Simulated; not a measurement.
Species: B15N15H36 rod of 6 cages (charge 0, multiplicity 1).

Method: PBE-D3(BJ)/def2-SVP run with an electronic-structure code. No frequencies were computed at this level.

Input:
```yaml
crystal:
  periodic: [false, false, false]
  atoms:
    - { symbol: B, position_ang: [-0.46343, 1.299639, -0.501586] }
    - { symbol: N, position_ang: [-1.297604, 0.431152, 0.477423] }
    - { symbol: N, position_ang: [0.458781, 0.458778, -1.323641] }
    - { symbol: N, position_ang: [0.538878, 2.27898, 0.511639] }
    - { symbol: B, position_ang: [-2.311961, -0.55001, -0.54067] }
    - { symbol: B, position_ang: [-0.491259, -0.49125, -2.299647] }
    - { symbol: B, position_ang: [-0.51362, -0.513617, 1.277141] }
    - { symbol: B, position_ang: [1.299633, -0.463443, -0.501589] }
    - { symbol: B, position_ang: [1.322458, 1.322448, -2.266861] }
    - { symbol: B, position_ang: [1.388665, 1.388648, 1.36236] }
    - { symbol: B, position_ang: [1.358742, 3.162575, -0.44441] }
    - { symbol: N, position_ang: [-1.384615, -1.384598, -1.3679] }
    - { symbol: N, position_ang: [0.43114, -1.29761, 0.47742] }
    - { symbol: N, position_ang: [0.561732, 0.561722, 2.365683] }
    - { symbol: N, position_ang: [2.278987, 0.538853, 0.511635] }
    - { symbol: N, position_ang: [2.272054, 2.272032, -1.251439] }
    - { symbol: B, position_ang: [-0.550036, -2.311954, -0.540673] }
    - { symbol: B, position_ang: [3.162589, 1.35871, -0.444413] }
    - { symbol: N, position_ang: [-3.148788, -1.411752, 0.437869] }
    - { symbol: N, position_ang: [-1.305888, -1.305879, 2.293632] }
    - { symbol: N, position_ang: [2.374508, 2.374479, 2.320167] }
    - { symbol: N, position_ang: [2.346571, 4.110863, 0.518123] }
    - { symbol: B, position_ang: [-2.314348, -2.31432, -2.307819] }
    - { symbol: B, position_ang: [-2.356679, -2.356656, 1.28655] }
    - { symbol: B, position_ang: [3.293743, 3.293706, 1.434495] }
    - { symbol: N, position_ang: [-1.411784, -3.148774, 0.437866] }
    - { symbol: N, position_ang: [4.110889, 2.346527, 0.51812] }
    - { symbol: B, position_ang: [-4.151382, -2.336008, -0.471613] }
    - { symbol: N, position_ang: [-3.196524, -3.196488, -1.329383] }
    - { symbol: B, position_ang: [-2.336053, -4.151356, -0.471616] }
    - { symbol: H, position_ang: [-1.136955, 2.08188, -1.072017] }
    - { symbol: H, position_ang: [-1.975745, 0.986801, 0.984555] }
    - { symbol: H, position_ang: [-0.133669, 2.832539, 1.02813] }
    - { symbol: H, position_ang: [-2.982143, 0.239527, -1.109759] }
    - { symbol: H, position_ang: [0.240417, -1.157225, -2.952733] }
    - { symbol: H, position_ang: [-1.157228, 0.240434, -2.95273] }
    - { symbol: H, position_ang: [2.081867, -1.136975, -1.072023] }
    - { symbol: H, position_ang: [2.091811, 0.688996, -2.907298] }
    - { symbol: H, position_ang: [0.689013, 2.091809, -2.907296] }
    - { symbol: H, position_ang: [0.705675, 3.928533, -1.064651] }
    - { symbol: H, position_ang: [0.986782, -1.975757, 0.98455] }
    - { symbol: H, position_ang: [-0.064607, 1.101805, 2.951777] }
    - { symbol: H, position_ang: [1.101809, -0.064623, 2.951775] }
    - { symbol: H, position_ang: [2.83254, -0.133701, 1.028125] }
    - { symbol: H, position_ang: [2.788987, 2.788961, -1.948224] }
    - { symbol: H, position_ang: [0.239494, -2.982143, -1.109765] }
    - { symbol: H, position_ang: [3.928538, 0.705636, -1.064657] }
    - { symbol: H, position_ang: [-3.792628, -0.839692, 0.971474] }
    - { symbol: H, position_ang: [-1.95715, -0.789507, 2.87168] }
    - { symbol: H, position_ang: [-0.789523, -1.957147, 2.871678] }
    - { symbol: H, position_ang: [1.793849, 2.948678, 2.924601] }
    - { symbol: H, position_ang: [2.948702, 1.793813, 2.924599] }
    - { symbol: H, position_ang: [1.756906, 4.746179, 1.045572] }
    - { symbol: H, position_ang: [2.876938, 4.686913, -0.126612] }
    - { symbol: H, position_ang: [-1.627536, -3.026649, -2.974818] }
    - { symbol: H, position_ang: [-3.026671, -1.627499, -2.974816] }
    - { symbol: H, position_ang: [-2.945319, -2.945292, 2.137975] }
    - { symbol: H, position_ang: [3.98951, 3.989464, 2.120586] }
    - { symbol: H, position_ang: [-0.83973, -3.792621, 0.971469] }
    - { symbol: H, position_ang: [4.746199, 1.756854, 1.045567] }
    - { symbol: H, position_ang: [4.686943, 2.876889, -0.126616] }
    - { symbol: H, position_ang: [-4.83642, -1.60634, -1.1245] }
    - { symbol: H, position_ang: [-4.812228, -2.999054, 0.286112] }
    - { symbol: H, position_ang: [-3.767528, -3.767486, -1.939174] }
    - { symbol: H, position_ang: [-1.606393, -4.836401, -1.124505] }
    - { symbol: H, position_ang: [-2.999104, -4.812197, 0.286109] }
basis:
  gaussian: { orbitals: def2-svp }
hamiltonian:
  xc: pbe
  dispersion: d3bj
relax:
  max_steps: 150
  f_tol: 0.02
scf:
  lower_state_search: "off"
```

Output:

```
Functional definition: PBE
these checks for a lower state are left out or cut short: stability, starts, cluster_reference, orbital_swaps, neighbouring_geometries, increment
6978 factors; their error is unknown
mean field evaluation 1: about -32978.5754 eV, gradient 1.7e2 eV
mean field evaluation 2: about -32082.3466 eV, gradient 5.4e2 eV
mean field evaluation 4: about -33036.6067 eV, gradient 3.6e1 eV
mean field evaluation 8: about -33039.5488 eV, gradient 6.9e-1 eV
mean field evaluation 16: about -33039.2980 eV, gradient 6.3e-2 eV
mean field -33039.29795635 eV, -1214.1718050554 hartree, gradient 3.1e-6 eV, S^2 0.000000; 0 other end points of the search recorded, 0 dependent functions left out
reference -33039.29803891 eV, -1214.1718080894 hartree; 108, 108 occupied and 492, 492 virtual orbitals, 6978 factors
relax step   1: F+E_penalty+E_count = -33042.69836069 eV  Δ(F+E_penalty+E_count) = +0.000e0 eV  max|allowed force component| = 1.707e0 eV/Å  Δτ_max = 0.0000 Å  (26 SCF iters, accepted)
these checks for a lower state are left out or cut short: stability, starts, cluster_reference, orbital_swaps, neighbouring_geometries, increment
6978 factors; their error is unknown
mean field evaluation 32: about -33040.2252 eV, gradient 1.6e-1 eV
mean field -33039.94278728 eV, -1214.1955021548 hartree, gradient 6.1e-6 eV, S^2 0.000000; 0 other end points of the search recorded, 0 dependent functions left out
reference -33039.94287067 eV, -1214.1955052195 hartree; 108, 108 occupied and 492, 492 virtual orbitals, 6978 factors
relax step   2: F+E_penalty+E_count = -33043.29514741 eV  Δ(F+E_penalty+E_count) = -5.968e-1 eV  max|allowed force component| = 7.424e-1 eV/Å  Δτ_max = 0.0961 Å  (21 SCF iters, accepted)
these checks for a lower state are left out or cut short: stability, starts, cluster_reference, orbital_swaps, neighbouring_geometries, increment
6978 factors; their error is unknown
mean field -33040.11155962 eV, -1214.2017044241 hartree, gradient 3.8e-6 eV, S^2 0.000000; 0 other end points of the search recorded, 0 dependent functions left out
reference -33040.11164329 eV, -1214.2017074990 hartree; 108, 108 occupied and 492, 492 virtual orbitals, 6978 factors
relax step   3: F+E_penalty+E_count = -33043.44709032 eV  Δ(F+E_penalty+E_count) = -1.519e-1 eV  max|allowed force component| = 3.608e-1 eV/Å  Δτ_max = 0.0629 Å  (21 SCF iters, accepted)
these checks for a lower state are left out or cut short: stability, starts, cluster_reference, orbital_swaps, neighbouring_geometries, increment
6978 factors; their error is unknown
mean field -33040.09487470 eV, -1214.2010912647 hartree, gradient 8.1e-7 eV, S^2 0.000000; 0 other end points of the search recorded, 0 dependent functions left out
reference -33040.09495796 eV, -1214.2010943242 hartree; 108, 108 occupied and 492, 492 virtual orbitals, 6978 factors
relax step   4: F+E_penalty+E_count = -33043.45119035 eV  Δ(F+E_penalty+E_count) = -4.100e-3 eV  max|allowed force component| = 4.176e-1 eV/Å  Δτ_max = 0.0975 Å  (23 SCF iters, accepted)
these checks for a lower state are left out or cut short: stability, starts, cluster_reference, orbital_swaps, neighbouring_geometries, increment
6978 factors; their error is unknown
mean field evaluation 64: about -33040.1576 eV, gradient 4.1e-6 eV
mean field -33040.15756874 eV, -1214.2033952281 hartree, gradient 4.1e-6 eV, S^2 0.000000; 0 other end points of the search recorded, 0 dependent functions left out
reference -33040.15765218 eV, -1214.2033982944 hartree; 108, 108 occupied and 492, 492 virtual orbitals, 6978 factors
relax step   5: F+E_penalty+E_count = -33043.50892678 eV  Δ(F+E_penalty+E_count) = -5.774e-2 eV  max|allowed force component| = 7.340e-2 eV/Å  Δτ_max = 0.0386 Å  (21 SCF iters, accepted)
these checks for a lower state are left out or cut short: stability, starts, cluster_reference, orbital_swaps, neighbouring_geometries, increment
6978 factors; their error is unknown
mean field -33040.16225304 eV, -1214.2035673729 hartree, gradient 4.0e-6 eV, S^2 0.000000; 0 other end points of the search recorded, 0 dependent functions left out
reference -33040.16233653 eV, -1214.2035704411 hartree; 108, 108 occupied and 492, 492 virtual orbitals, 6978 factors
relax step   6: F+E_penalty+E_count = -33043.51116470 eV  Δ(F+E_penalty+E_count) = -2.238e-3 eV  max|allowed force component| = 4.324e-2 eV/Å  Δτ_max = 0.0134 Å  (23 SCF iters, accepted)
these checks for a lower state are left out or cut short: stability, starts, cluster_reference, orbital_swaps, neighbouring_geometries, increment
6978 factors; their error is unknown
mean field -33040.16212827 eV, -1214.2035627875 hartree, gradient 4.1e-6 eV, S^2 0.000000; 0 other end points of the search recorded, 0 dependent functions left out
reference -33040.16221176 eV, -1214.2035658558 hartree; 108, 108 occupied and 492, 492 virtual orbitals, 6978 factors
relax step   7: F+E_penalty+E_count = -33043.51171398 eV  Δ(F+E_penalty+E_count) = -5.493e-4 eV  max|allowed force component| = 1.578e-2 eV/Å  Δτ_max = 0.0070 Å  (23 SCF iters, accepted)
Total energy: -33043.51179748 eV, -1214.3266608606 hartree
Atom 0 at    -0.462014     1.328391    -0.504233 Å, force    -0.002684     0.006001     0.006965 eV/Å
Atom 1 at    -1.313431     0.431099     0.468167 Å, force    -0.005164     0.004656    -0.001802 eV/Å
Atom 2 at     0.461707     0.461704    -1.340507 Å, force     0.015781     0.015781     0.002093 eV/Å
Atom 3 at     0.539197     2.294247     0.482495 Å, force    -0.005167     0.002153     0.007066 eV/Å
Atom 4 at    -2.322509    -0.529108    -0.509617 Å, force    -0.004082     0.006316     0.001108 eV/Å
Atom 5 at    -0.495356    -0.495347    -2.306626 Å, force    -0.007907    -0.007907     0.007105 eV/Å
Atom 6 at    -0.470917    -0.470915     1.345875 Å, force    -0.003947    -0.003947    -0.007077 eV/Å
Atom 7 at     1.328385    -0.462027    -0.504236 Å, force     0.006001    -0.002684     0.006965 eV/Å
Atom 8 at     1.331918     1.331908    -2.291654 Å, force    -0.011214    -0.011214     0.005863 eV/Å
Atom 9 at     1.405163     1.405147     1.371254 Å, force     0.002644     0.002644    -0.009697 eV/Å
Atom 10 at     1.388986     3.213557    -0.461231 Å, force     0.010300    -0.000616     0.002196 eV/Å
Atom 11 at    -1.391297    -1.391280    -1.360928 Å, force     0.005693     0.005693     0.008164 eV/Å
Atom 12 at     0.431087    -1.313437     0.468163 Å, force     0.004656    -0.005164    -0.001802 eV/Å
Atom 13 at     0.502388     0.502379     2.297351 Å, force     0.013599     0.013599    -0.000171 eV/Å
Atom 14 at     2.294253     0.539172     0.482491 Å, force     0.002153    -0.005167     0.007066 eV/Å
Atom 15 at     2.296469     2.296446    -1.289777 Å, force     0.000560     0.000560     0.000512 eV/Å
Atom 16 at    -0.529134    -2.322503    -0.509620 Å, force     0.006316    -0.004082     0.001108 eV/Å
Atom 17 at     3.213571     1.388953    -0.461234 Å, force    -0.000616     0.010300     0.002196 eV/Å
Atom 18 at    -3.178568    -1.425910     0.454771 Å, force     0.004105     0.008967    -0.002954 eV/Å
Atom 19 at    -1.344219    -1.344210     2.281808 Å, force     0.000457     0.000457    -0.005245 eV/Å
Atom 20 at     2.345804     2.345776     2.312260 Å, force    -0.001905    -0.001905    -0.006601 eV/Å
Atom 21 at     2.356745     4.129256     0.523526 Å, force    -0.004262    -0.001409     0.007380 eV/Å
Atom 22 at    -2.321195    -2.321166    -2.311326 Å, force    -0.004584    -0.004584     0.001046 eV/Å
Atom 23 at    -2.353244    -2.353221     1.352959 Å, force    -0.005899    -0.005899     0.004548 eV/Å
Atom 24 at     3.298097     3.298059     1.455021 Å, force    -0.002368    -0.002368    -0.003437 eV/Å
Atom 25 at    -1.425942    -3.178554     0.454767 Å, force     0.008967     0.004104    -0.002954 eV/Å
Atom 26 at     4.129283     2.356700     0.523523 Å, force    -0.001409    -0.004262     0.007380 eV/Å
Atom 27 at    -4.183931    -2.351195    -0.457868 Å, force     0.000511    -0.001445     0.001716 eV/Å
Atom 28 at    -3.214039    -3.214002    -1.330776 Å, force    -0.005544    -0.005544    -0.001235 eV/Å
Atom 29 at    -2.351240    -4.183905    -0.457871 Å, force    -0.001445     0.000511     0.001716 eV/Å
Atom 30 at    -1.165444     2.127018    -1.098789 Å, force     0.000558    -0.000770    -0.004750 eV/Å
Atom 31 at    -1.984505     1.018393     0.981314 Å, force     0.002766    -0.008197     0.001080 eV/Å
Atom 32 at    -0.127093     2.879886     1.004912 Å, force    -0.002557    -0.005657    -0.004183 eV/Å
Atom 33 at    -3.019227     0.276288    -1.107651 Å, force    -0.002564     0.000645    -0.000667 eV/Å
Atom 34 at     0.268020    -1.186271    -2.974118 Å, force     0.002610    -0.002173    -0.004196 eV/Å
Atom 35 at    -1.186273     0.268037    -2.974115 Å, force    -0.002173     0.002610    -0.004196 eV/Å
Atom 36 at     2.127005    -1.165464    -1.098795 Å, force    -0.000770     0.000558    -0.004750 eV/Å
Atom 37 at     2.129476     0.672602    -2.949508 Å, force     0.005513    -0.000275     0.000142 eV/Å
Atom 38 at     0.672619     2.129475    -2.949506 Å, force    -0.000275     0.005513     0.000142 eV/Å
Atom 39 at     0.712439     4.002328    -1.099625 Å, force    -0.002269    -0.000858    -0.005646 eV/Å
Atom 40 at     1.018375    -1.984518     0.981308 Å, force    -0.008197     0.002766     0.001080 eV/Å
Atom 41 at    -0.099076     1.064052     2.920603 Å, force    -0.001933    -0.001125     0.001114 eV/Å
Atom 42 at     1.064058    -0.099088     2.920603 Å, force    -0.001125    -0.001933     0.001114 eV/Å
Atom 43 at     2.879886    -0.127126     1.004907 Å, force    -0.005657    -0.002557    -0.004183 eV/Å
Atom 44 at     2.816018     2.815991    -2.007387 Å, force    -0.001826    -0.001826    -0.001431 eV/Å
Atom 45 at     0.276255    -3.019228    -1.107658 Å, force     0.000645    -0.002564    -0.000667 eV/Å
Atom 46 at     4.002333     0.712399    -1.099631 Å, force    -0.000858    -0.002269    -0.005646 eV/Å
Atom 47 at    -3.846838    -0.859238     0.990884 Å, force     0.002207    -0.000877     0.000409 eV/Å
Atom 48 at    -1.978818    -0.816904     2.897785 Å, force     0.000378    -0.002606     0.000549 eV/Å
Atom 49 at    -0.816921    -1.978815     2.897783 Å, force    -0.002606     0.000378     0.000549 eV/Å
Atom 50 at     1.781783     2.933017     2.947463 Å, force     0.002447    -0.002256     0.000664 eV/Å
Atom 51 at     2.933039     1.781747     2.947461 Å, force    -0.002256     0.002447     0.000664 eV/Å
Atom 52 at     1.773097     4.787798     1.061049 Å, force     0.001496    -0.003014    -0.000219 eV/Å
Atom 53 at     2.909109     4.751896    -0.085307 Å, force     0.002070     0.001596    -0.002773 eV/Å
Atom 54 at    -1.595513    -3.047307    -2.992388 Å, force     0.000868    -0.001623    -0.001090 eV/Å
Atom 55 at    -3.047329    -1.595475    -2.992386 Å, force    -0.001623     0.000868    -0.001090 eV/Å
Atom 56 at    -2.979680    -2.979653     2.202927 Å, force     0.001098     0.001098    -0.000086 eV/Å
Atom 57 at     3.990738     3.990691     2.194477 Å, force    -0.000271    -0.000271     0.004151 eV/Å
Atom 58 at    -0.859276    -3.846831     0.990879 Å, force    -0.000877     0.002207     0.000409 eV/Å
Atom 59 at     4.787819     1.773044     1.061044 Å, force    -0.003014     0.001496    -0.000219 eV/Å
Atom 60 at     4.751926     2.909059    -0.085311 Å, force     0.001596     0.002070    -0.002773 eV/Å
Atom 61 at    -4.878084    -1.585698    -1.129667 Å, force    -0.001716     0.001575    -0.002644 eV/Å
Atom 62 at    -4.857851    -3.035248     0.322710 Å, force     0.000713     0.000606     0.000093 eV/Å
Atom 63 at    -3.796231    -3.796189    -1.945223 Å, force     0.001877     0.001877     0.002377 eV/Å
Atom 64 at    -1.585751    -4.878065    -1.129673 Å, force     0.001575    -0.001716    -0.002644 eV/Å
Atom 65 at    -3.035299    -4.857820     0.322707 Å, force     0.000606     0.000713     0.000093 eV/Å
Dipole moment:     3.982060     3.982010     4.928613 e Å
Checks for a lower state left out: stability, starts, cluster_reference, orbital_swaps, neighbouring_geometries, increment
```

Cost: very roughly 6 core-minutes.
